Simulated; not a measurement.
Species: Zn3+. Configuration: [Ne] 3p6 3d9 4f2 (not the ground configuration).

Method: scalar-relativistic Kohn-Sham, TASK exchange with Perdew-Wang LDA correlation, spin-polarised, spherical densities, finite nucleus; open shells are filled with parallel spins first; meta-GGA in the generalised Kohn-Sham scheme; Fermi nuclear charge, rms radius 3.9283 fm; computed with a radial shooting solver on a logarithmic mesh with Libxc functionals.

Energy parts (eV):
| part | energy |
|---|---|
| total | -48426.987 |
| kinetic | 49182.141 |
| electron-nucleus | -114792.706 |
| Hartree | 19023.923 |
| exchange-correlation | -1840.345 |

Orbitals (lengths in bohr, moments of r in powers of bohr; r(90%) holds 90 % of the orbital's charge):
1s up: occ. 1; eigenvalue (eV) -9646.770; <r> 0.05037; r(90%) 0.0900; <r^4> 0.00003006; <r^2> 0.003416
1s down: occ. 1; eigenvalue (eV) -9646.786; <r> 0.05037; r(90%) 0.0900; <r^4> 0.00003006; <r^2> 0.003416
2s up: occ. 1; eigenvalue (eV) -1257.043; <r> 0.2264; r(90%) 0.351; <r^4> 0.006380; <r^2> 0.06052
2s down: occ. 1; eigenvalue (eV) -1255.806; <r> 0.2262; r(90%) 0.350; <r^4> 0.006362; <r^2> 0.06044
2p up: occ. 3; eigenvalue (eV) -1100.578; <r> 0.1983; r(90%) 0.324; <r^4> 0.004721; <r^2> 0.04828
2p down: occ. 3; eigenvalue (eV) -1099.666; <r> 0.1982; r(90%) 0.324; <r^4> 0.004704; <r^2> 0.04819
3p up: occ. 3; eigenvalue (eV) -165.8877; <r> 0.6847; r(90%) 1.04; <r^4> 0.5014; <r^2> 0.5478
3p down: occ. 3; eigenvalue (eV) -164.0122; <r> 0.6868; r(90%) 1.05; <r^4> 0.5089; <r^2> 0.5513
3d up: occ. 5; eigenvalue (eV) -86.3208; <r> 0.7231; r(90%) 1.18; <r^4> 0.8417; <r^2> 0.6403
3d down: occ. 4; eigenvalue (eV) -84.2180; <r> 0.7281; r(90%) 1.19; <r^4> 0.8714; <r^2> 0.6501
4f up: occ. 2; eigenvalue (eV) -12.3710; <r> 3.974; r(90%) 5.75; <r^4> 461.2; <r^2> 17.62

The highest occupied level is 4f up at -12.371 eV. Summed over all electrons, <r^2> = 44.76 bohr^2, which gives a Langevin (diamagnetic) susceptibility term of -35.5 x 10^-6 cm^3/mol. Spin moment in Bohr magnetons: 3. The density falls to 0.001 e/bohr^3 at r = 5.16 bohr.

Time and hardware: the calculation behind this took 0.21 s of wall time on one thread (processor not recorded).
